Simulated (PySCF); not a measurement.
C3H10BeOSi, singlet, geometry from GFN2-xTB (such geometries of metal compounds can be far from the true shape); B3LYP/6-31G, IEF-PCM(methanol) (PySCF).

Input for PySCF:
```python
from pyscf import gto, scf, dft, solvent

mol = gto.Mole()
mol.atom = '''
    Be    0.05280548    0.14663314    0.24738075
    C    -0.74280178   -0.30856129    1.73491536
    C    -0.40636433   -1.74412887    2.17483384
    C    -2.27419218   -0.18188582    1.65522002
    H    -0.45000306    0.32373386    2.58337478
    H    -0.91652990   -1.98726536    3.10925026
    H    -0.72094313   -2.46772090    1.42607716
    H     0.66285000   -1.86502379    2.33241868
    H    -2.57154529    0.84058940    1.43433684
    H    -2.73168640   -0.47077164    2.60378648
    H    -2.68138880   -0.82666408    0.87956229
    O     0.67857704    0.49198690   -0.95746147
    Si    1.39728131    0.88438057   -2.35346809
    H     0.47748751    0.49187429   -3.42173896
    H     2.65285246    0.13446517   -2.40167112
    H     1.61727965    2.33048311   -2.31648951
'''
mol.basis = '6-31g'
mol.verbose = 4
mol.build()

mf = dft.RKS(mol)
mf.xc = 'b3lyp'
mf = mf.PCM()
mf.with_solvent.method = 'IEF-PCM'
mf.with_solvent.eps = 32.613
mf.with_solvent.lebedev_order = 11
mf.kernel()
mf.analyze()
```

Problem. Predict the main parts of the log of this PySCF run.

Solution. 
```
PySCF version 2.14.0

[INPUT] verbose = 4
[INPUT] num. atoms = 16
[INPUT] num. electrons = 54
[INPUT] charge = 0
[INPUT] spin (= nelec alpha-beta = 2S) = 0
[INPUT] symmetry False subgroup None
[INPUT] Mole.unit = angstrom
[INPUT] Symbol           X                Y                Z      unit          X                Y                Z       unit  Magmom
[INPUT]  1 Be     0.052805480000   0.146633140000   0.247380750000 AA    0.099787895076   0.277096475385   0.467481865989 Bohr   0.0
[INPUT]  2 C     -0.742801780000  -0.308561290000   1.734915360000 AA   -1.403691929039  -0.583096330742   3.278514879701 Bohr   0.0
[INPUT]  3 C     -0.406364330000  -1.744128870000   2.174833840000 AA   -0.767917290492  -3.295925890247   4.109840324036 Bohr   0.0
[INPUT]  4 C     -2.274192180000  -0.181885820000   1.655220020000 AA   -4.297600374828  -0.343714385742   3.127912513697 Bohr   0.0
[INPUT]  5 H     -0.450003060000   0.323733860000   2.583374780000 AA   -0.850382538616   0.611768332648   4.881870811309 Bohr   0.0
[INPUT]  6 H     -0.916529900000  -1.987265360000   3.109250260000 AA   -1.731990495975  -3.755387267235   5.875631444133 Bohr   0.0
[INPUT]  7 H     -0.720943130000  -2.467720900000   1.426077160000 AA   -1.362385067087  -4.663316652865   2.694895264898 Bohr   0.0
[INPUT]  8 H      0.662850000000  -1.865023790000   2.332418680000 AA    1.252604961668  -3.524384178898   4.407632513020 Bohr   0.0
[INPUT]  9 H     -2.571545290000   0.840589400000   1.434336840000 AA   -4.859516315015   1.588483749212   2.710503797974 Bohr   0.0
[INPUT] 10 H     -2.731686400000  -0.470771640000   2.603786480000 AA   -5.162139154199  -0.889629466812   4.920443334045 Bohr   0.0
[INPUT] 11 H     -2.681388800000  -0.826664080000   0.879562290000 AA   -5.067090465476  -1.562168708216   1.662131837595 Bohr   0.0
[INPUT] 12 O      0.678577040000   0.491986900000  -0.957461470000 AA    1.282324760018   0.929720497874  -1.809339953123 Bohr   0.0
[INPUT] 13 Si     1.397281310000   0.884380570000  -2.353468090000 AA    2.640478994873   1.671237067187  -4.447410133003 Bohr   0.0
[INPUT] 14 H      0.477487510000   0.491874290000  -3.421738960000 AA    0.902320621801   0.929507695815  -6.466149504154 Bohr   0.0
[INPUT] 15 H      2.652852460000   0.134465170000  -2.401671120000 AA    5.013164598279   0.254102344593  -4.538500658077 Bohr   0.0
[INPUT] 16 H      1.617279650000   2.330483110000  -2.316489510000 AA    3.056215605332   4.403974815825  -4.377530744328 Bohr   0.0

nuclear repulsion = 247.034589209747
number of shells = 52
number of NR pGTOs = 196
number of NR cGTOs = 78
basis = 6-31g
ecp = {}

******** <class 'pyscf.solvent._attach_solvent.PCMRKS'> ********
method = PCMRKS
initial guess = minao
damping factor = 0
level_shift factor = 0
DIIS = <class 'pyscf.scf.diis.CDIIS'>
diis_start_cycle = 1
diis_space = 8
diis_damp = 0
SCF conv_tol = 1e-09
SCF conv_tol_grad = None
SCF max_cycles = 50
direct_scf = True
direct_scf_tol = 1e-13
XC library pyscf.dft.libxc version 7.1.2
    S. Lehtola, C. Steigemann, M. J. T. Oliveira, and M. A. L. Marques,  SoftwareX 7, 1–5 (2018)
XC functionals = b3lyp
    P. J. Stephens, F. J. Devlin, C. F. Chabalowski, and M. J. Frisch,  J. Phys. Chem. 98, 11623 (1994)
radial grids:
    Treutler-Ahlrichs [JCP 102, 346 (1995); DOI:10.1063/1.469408] (M4) radial grids

becke partition: Becke, JCP 88, 2547 (1988); DOI:10.1063/1.454033
pruning grids: <function nwchem_prune>
grids dens level: 3
symmetrized grids: False
atomic radii adjust function: <function treutler_atomic_radii_adjust>
small_rho_cutoff = 0
******** <class 'pyscf.solvent.pcm.PCM'> (In testing) ********

WARN: PCM is an experimental feature. It is still in testing.
Features and APIs may be changed in the future.

lebedev_order = 11 (50 grids per sphere)
eps = 32.613
frozen = False
Set gradient conv threshold to 3.16228e-05
Initial guess from minao.
tot grids = 187424
PCM E_diel = -0.00118940864819039
Solvent Energy = -0.00118940864819039
init E= -500.056648163081
  HOMO = -0.318408867748601  LUMO = -0.0426721567010386  gap/eV = 7.50318
PCM E_diel = -0.00397650521035391
Solvent Energy = -0.00397650521035391
cycle= 1 E= -499.624963330872  delta_E= 0.432  |g|= 0.949  |ddm|= 3.49
  HOMO = -0.130035213243847  LUMO = 0.0378785186156043  gap/eV = 4.56917
PCM E_diel = -0.00461351903708684
Solvent Energy = -0.00461351903708684
cycle= 2 E= -499.128705381623  delta_E= 0.496  |g|=  1.8  |ddm|= 2.05
  HOMO = -0.22977818407357  LUMO = 0.00937237853410333  gap/eV = 6.50762
PCM E_diel = -0.00276288564056828
Solvent Energy = -0.00276288564056828
cycle= 3 E= -499.803873361399  delta_E= -0.675  |g|= 0.194  |ddm|= 1.43
  HOMO = -0.257388488144117  LUMO = 0.0152510035378786  gap/eV = 7.41890
PCM E_diel = -0.00243421085697601
Solvent Energy = -0.00243421085697601
cycle= 4 E= -499.812046446807  delta_E= -0.00817  |g|= 0.0731  |ddm|= 0.248
  HOMO = -0.248103850911497  LUMO = 0.0167976121674727  gap/eV = 7.20834
PCM E_diel = -0.00242268859591865
Solvent Energy = -0.00242268859591865
cycle= 5 E= -499.813453103345  delta_E= -0.00141  |g|= 0.00921  |ddm|= 0.0755
  HOMO = -0.248691688591317  LUMO = 0.0161280142786024  gap/eV = 7.20611
PCM E_diel = -0.00242954172361737
Solvent Energy = -0.00242954172361737
cycle= 6 E= -499.813477670267  delta_E= -2.46e-05  |g|= 0.00293  |ddm|= 0.0123
  HOMO = -0.248406495965946  LUMO = 0.0161005711286286  gap/eV = 7.19760
PCM E_diel = -0.00243767685201453
Solvent Energy = -0.00243767685201453
cycle= 7 E= -499.813479772725  delta_E= -2.1e-06  |g|= 0.000597  |ddm|= 0.00291
  HOMO = -0.248424984891952  LUMO = 0.0161446975742827  gap/eV = 7.19931
PCM E_diel = -0.00243714822221164
Solvent Energy = -0.00243714822221164
cycle= 8 E= -499.813479886909  delta_E= -1.14e-07  |g|= 5.17e-05  |ddm|= 0.000875
  HOMO = -0.24842363960075  LUMO = 0.0161386881255123  gap/eV = 7.19911
PCM E_diel = -0.00243735179917966
Solvent Energy = -0.00243735179917966
cycle= 9 E= -499.813479887894  delta_E= -9.86e-10  |g|= 9.71e-06  |ddm|= 0.000112
  HOMO = -0.248423148532658  LUMO = 0.01614020827883  gap/eV = 7.19914
PCM E_diel = -0.00243735215697369
Solvent Energy = -0.00243735215697369
Extra cycle  E= -499.813479887869  delta_E= 2.52e-11  |g|= 1.56e-05  |ddm|= 2.09e-05
converged SCF energy = -499.813479887869
**** SCF Summaries ****
Total Energy =                        -499.813479887868880
Nuclear Repulsion Energy =             247.034589209746940
One-electron Energy =                -1175.291695716189452
Two-electron Energy =                  428.446063970730620
Two-electron Coulomb Energy =          481.047198957962053
DFT Exchange-Correlation Energy =      -52.601134987231447
HOMO-LUMO gap [eV] =                     7.199135628944385
**** MO energy ****
MO #1   energy= -66.1506475588776  occ= 2
MO #2   energy= -19.1141310996034  occ= 2
MO #3   energy= -10.1525830654556  occ= 2
MO #4   energy= -10.1525422519066  occ= 2
MO #5   energy= -10.1408449192388  occ= 2
MO #6   energy= -5.31690525807639  occ= 2
MO #7   energy= -3.9876504164259   occ= 2
MO #8   energy= -3.6765036424905   occ= 2
MO #9   energy= -3.67316900229856  occ= 2
MO #10  energy= -3.67316710521242  occ= 2
MO #11  energy= -0.959406696893695 occ= 2
MO #12  energy= -0.759295251648682 occ= 2
MO #13  energy= -0.66793140029351  occ= 2
MO #14  energy= -0.562763029066573 occ= 2
MO #15  energy= -0.55168430452128  occ= 2
MO #16  energy= -0.434095330330867 occ= 2
MO #17  energy= -0.431825399201493 occ= 2
MO #18  energy= -0.418611960617918 occ= 2
MO #19  energy= -0.391197745513898 occ= 2
MO #20  energy= -0.390246375267497 occ= 2
MO #21  energy= -0.383912779187768 occ= 2
MO #22  energy= -0.369052753293124 occ= 2
MO #23  energy= -0.314537481711857 occ= 2
MO #24  energy= -0.313681665086493 occ= 2
MO #25  energy= -0.300701066337994 occ= 2
MO #26  energy= -0.30023319419209  occ= 2
MO #27  energy= -0.248423148532658 occ= 2
MO #28  energy= 0.01614020827883   occ= 0
MO #29  energy= 0.0529658462777944 occ= 0
MO #30  energy= 0.0563638545030503 occ= 0
MO #31  energy= 0.0780141200128246 occ= 0
MO #32  energy= 0.103842643979636  occ= 0
MO #33  energy= 0.10391468560866   occ= 0
MO #34  energy= 0.129559229559734  occ= 0
MO #35  energy= 0.137707119512849  occ= 0
 ** Mulliken pop on meta-lowdin orthogonal AOs  **
 ** Mulliken pop  **
 ** Mulliken atomic charges  **
charge of    0Be =      1.24578
charge of    1C =     -0.53559
charge of    2C =     -0.31670
charge of    3C =     -0.31659
charge of    4H =      0.08361
charge of    5H =      0.08827
charge of    6H =      0.09467
charge of    7H =      0.09721
charge of    8H =      0.09721
charge of    9H =      0.08825
charge of   10H =      0.09475
charge of   11O =     -1.11361
charge of   12Si =      0.65950
charge of   13H =     -0.08884
charge of   14H =     -0.08891
charge of   15H =     -0.08900
Dipole moment(X, Y, Z, Debye):  0.59980,  0.37431, -1.02789
```
